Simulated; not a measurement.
`B[SiH2][SiH2]Cl` + `N[SiH3]` → `B[SiH2]N[SiH3]` + `[SiH3]Cl` at 400 K and 1 bar (cleavage of the Si–Si bond).

Program: an electronic-structure code. Geometries: PBE0-D4/def2-TZVP. ΔE: electronic, gas phase. CBS: MP2 limit from def2 TZ/QZ plus the TZ coupled-cluster correction, frozen cores. This one scheme is used for every species. One conformer a species, not always the lowest. Close contacts that the SMILES don't draw, and that count in the energies: Cl···B 2.28 Å in `B[SiH2][SiH2]Cl`.

```csv
species,CCSD(T)/CBS energy (Eh),H − E (kJ/mol),S (J/(mol·K))
`B[SiH2][SiH2]Cl`,-1066.33921,182.8,387.4
`N[SiH3]`,-346.80422,153.0,285.3
`B[SiH2]N[SiH3]`,-662.46710,242.3,407.8
`[SiH3]Cl`,-750.69636,85.8,267.3
```

H − E and S are ideal-gas, rigid-rotor, harmonic terms from PBE0-D4/def2-TZVP, for one conformer and one mirror image of each species. 1 Eh = 2625.50 kJ/mol, R = 8.31446 J/(mol·K).

Question: By hand: ΔE, ΔH, ΔS and ΔG.

Answer: ΔE = (-662.46710) + (-750.69636) − (-1066.33921) − (-346.80422) = -0.02003 Eh = -52.6 kJ/mol. Δ(H − E) = 242.3 + 85.8 − 182.8 − 153.0 = -7.7, so ΔH = -60.3 kJ/mol. ΔS = 407.8 + 267.3 − 387.4 − 285.3 = 2.4 J/(mol·K). ΔG = -60.3 − 400 × (2.4)/1000 = -61.3 kJ/mol.

Question: By hand: the equilibrium constant, and the temperature at which ΔG would vanish if ΔH and ΔS stayed fixed.

Answer: log₁₀ K = −ΔG/(RT ln 10) = 8.0. ΔH and −TΔS have one sign here, so there is no such temperature.

The number of gas molecules stays the same, so ΔS is small and ΔH decides. A doubt of 5 kJ/mol in ΔE shifts log₁₀ K by 0.7 here. Other conformers and mirror images would add mixing entropy, several J/(mol·K) or more a flexible species. Modes under 60 cm⁻¹, often nearly free rotors, make the harmonic entropy too high. These are equilibria of isolated gas molecules and say nothing of rates. Largest T1 diagnostic: 0.012 (customary marks: 0.02 for closed shells, 0.045 for open ones).

ΔS is within the doubt of such terms, so its sign, and with it that verdict, could turn.

Wall times of runs on species here (5 to 12 atoms): PBE0-D4/def2-TZVP relaxation (4 runs), 4 to 78 s each; PBE0-D4/def2-TZVP vibrational analysis (4 runs), 13 s to 3.5 min each. They ran on 2 to 4 threads of Arm Neoverse V1 or Arm Neoverse V2 (where recorded). Some hosts were shared, so the times are rough. The program was a development build.
